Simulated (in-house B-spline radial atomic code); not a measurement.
Checks on a self-consistent run for Hs5+, [Xe] 4f14 5d10 5f14 6s2 (6p1/2)1 (6p3/2)4 (6d5/2)3 (9g7/2)1. Level of theory: Dirac-Hartree-Fock, average of the jj configuration, Fermi nucleus of rms radius 5.96664 fm; calculated with a radial B-spline atomic code at the basis-set limit.

| orbital | q | ε (Eh) | <1/r> | <r²> | small-component weight |
| --- | --- | --- | --- | --- | --- |
| 1s1/2 | 2 | -6414.96472 | 169.803 | 0.000160044 | 0.18763 |
| 2s1/2 | 2 | -1290.88885 | 44.863 | 0.00228783 | 0.04585 |
| 2p1/2 | 2 | -1252.58538 | 45.1515 | 0.00150222 | 0.046306 |
| 2p3/2 | 4 | -927.78348 | 27.509 | 0.00264976 | 0.035931 |
| 3s1/2 | 2 | -347.95260 | 15.872 | 0.0150132 | 0.016061 |
| 3p1/2 | 2 | -330.00707 | 15.8449 | 0.013217 | 0.016094 |
| 3p3/2 | 4 | -251.55900 | 11.1671 | 0.0191665 | 0.013049 |
| 3d3/2 | 4 | -224.10722 | 11.0462 | 0.0141256 | 0.012904 |
| 3d5/2 | 6 | -210.17755 | 10.2931 | 0.0156515 | 0.012233 |
| 4s1/2 | 2 | -101.09862 | 6.75955 | 0.0677585 | 0.006155 |
| 4p1/2 | 2 | -92.48249 | 6.66526 | 0.0661843 | 0.0060687 |
| 4p3/2 | 4 | -70.26299 | 5.1091 | 0.0899988 | 0.0049611 |
| 4d3/2 | 4 | -56.90614 | 4.93131 | 0.0861972 | 0.0047154 |
| 4d5/2 | 6 | -53.16956 | 4.66376 | 0.093179 | 0.004464 |
| 4f5/2 | 6 | -35.63157 | 4.43353 | 0.0810142 | 0.0040917 |
| 4f7/2 | 8 | -34.56317 | 4.33364 | 0.0841126 | 0.0039868 |
| 5s1/2 | 2 | -27.91197 | 3.07091 | 0.270186 | 0.0022083 |
| 5p1/2 | 2 | -24.08615 | 2.95751 | 0.284271 | 0.0020952 |
| 5p3/2 | 4 | -18.01782 | 2.3768 | 0.381053 | 0.0016742 |
| 5d3/2 | 4 | -12.38774 | 2.16512 | 0.440537 | 0.0014364 |
| 5d5/2 | 6 | -11.50999 | 2.05547 | 0.478315 | 0.0013387 |
| 5f5/2 | 6 | -4.87667 | 1.67099 | 0.697907 | 0.00092895 |
| 5f7/2 | 8 | -4.72709 | 1.6201 | 0.741143 | 0.00088218 |
| 6s1/2 | 2 | -7.07183 | 1.35038 | 1.17247 | 0.00062776 |
| 6p1/2 | 1 | -5.72659 | 1.26406 | 1.32393 | 0.00056763 |
| 6p3/2 | 4 | -4.45018 | 1.00388 | 1.87981 | 0.00039363 |
| 6d5/2 | 3 | -2.72966 | 0.769862 | 3.0552 | 0.00024166 |
| 9g7/2 | 1 | -0.22720 | 0.0808131 | 368.321 | 7.3261e-06 |

Electron-electron repulsion V_ee = 14566.9555 hartree.

**Question.** What total energy follows from the eigenvalues?

**Answer.** The eigenvalues count the repulsion twice, so E = Σqε - V_ee = -28260.654 - 14566.956 = -42827.610 hartree; the run printed -42827.610.

**Question.** Does the Dirac virial theorem hold?

**Answer.** For a point nucleus E = -2c²Σq·w, with w the small-component weight. Here Σq·w = 1.137 and c = 137.0360, so the ratio E/(-2c²Σq·w) is 1.002884; the finite nucleus accounts for the departure from 1.

**Question.** What diamagnetic shielding (Lamb formula) and susceptibility (Langevin formula) do the radii give?

**Answer.** σ = (α²/3)Σq<1/r> = 1075.9/(3·137.036²) = 19098 ppm, and χ = -0.79199×10⁻⁶·Σq<r²> = -324×10⁻⁶ cm³/mol with Σq<r²> = 409.05 bohr². Both are non-relativistic formulas without the paramagnetism of open shells; for so heavy an element the full relativistic shielding is larger by tens of per cent and can be twice as large.

Cost: the calculation behind this took 1.6 s on one thread (processor not recorded).
